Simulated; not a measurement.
Task: Coulomb parameter of the 3d shell of the vanadium ion V+ in the model configuration [Ar] 3d3 4s1, as a second difference U = [E(n + 0.25) + E(n - 0.25) - 2 E(n)] / (0.25)^2 with all orbitals relaxed. "Bare": the charge of the atom changes with n. "Screened": the 4s shell takes up the change at fixed total charge, which measures U(3d,3d) + U(4s,4s) - 2 U(3d,4s). Method: scalar-relativistic Kohn-Sham, PBE, spin-unpolarised, spherical densities, point nucleus; computed with a radial shooting solver on a logarithmic mesh with Libxc functionals. Estimate both.

Result: U(bare) = 12.347 eV, U(screened by 4s) = 2.699 eV, against the Slater integral F0(3d,3d) = 18.402 eV with frozen orbitals.

Cost: 5 timed runs behind this took 0.12 s of wall time each, on one thread (processor not recorded).
